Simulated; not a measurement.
The fermium ion Fm+, 99 electrons, occupied as [Rn] 5f11 7s2 (not the ground configuration).

All-electron calculation, scalar-relativistic Kohn-Sham, PBE, spin-unpolarised, spherical densities, finite nucleus; Fermi nuclear charge, rms radius 5.89 fm (estimated from 0.836 A^(1/3) + 0.57 fm). Program: a radial shooting solver on a logarithmic mesh with Libxc functionals.

Energy parts (eV):
total: -944026.19
kinetic: 1153403.65
electron-nucleus: -2428477.62
Hartree: 346009.35
exchange-correlation: -14961.57

Orbitals (lengths in bohr, moments of r in powers of bohr; <r^-3> diverges for s and p1/2; r(max) is where P^2 peaks):
\begin{tabular}{lrrrrr}
orbital & occ. & eigenvalue (eV) & <1/r> & <r^-3> & r(max) \\ \hline
1s & 2 & -142572.9 & 143.7 & - & 0.006920 \\
2s & 2 & -27561.81 & 33.95 & - & 0.04225 \\
2p & 6 & -22159.80 & 26.91 & 68330 & 0.03708 \\
3s & 2 & -7149.255 & 12.40 & - & 0.1203 \\
3p & 6 & -5677.686 & 10.45 & 17130 & 0.1253 \\
3d & 10 & -4560.636 & 9.593 & 1750 & 0.1029 \\
4s & 2 & -1915.676 & 5.436 & - & 0.2669 \\
4p & 6 & -1436.606 & 4.666 & 4707 & 0.2895 \\
4d & 10 & -1010.985 & 4.208 & 445.5 & 0.2919 \\
4f & 14 & -580.5711 & 3.869 & 102.8 & 0.2496 \\
5s & 2 & -449.7677 & 2.517 & - & 0.5430 \\
5p & 6 & -296.0829 & 2.137 & 1216 & 0.6082 \\
5d & 10 & -150.2662 & 1.797 & 96.86 & 0.6776 \\
6s & 2 & -72.0998 & 1.072 & - & 1.135 \\
6p & 6 & -36.1535 & 0.8251 & 186.8 & 1.379 \\
5f & 11 & -17.7671 & 1.245 & 11.95 & 0.8194 \\
7s & 2 & -11.0373 & 0.3782 & - & 2.895 \\
\end{tabular}

The highest occupied level is 7s at -11.037 eV. The electron density at the nucleus is 1.368e+07 e/bohr^3 (large components only). Summed over all electrons, <r^2> = 73.44 bohr^2, which gives a Langevin (diamagnetic) susceptibility term of -58.2 x 10^-6 cm^3/mol.

Timing: the run behind this needed 0.18 s of wall time on one thread (processor not recorded).
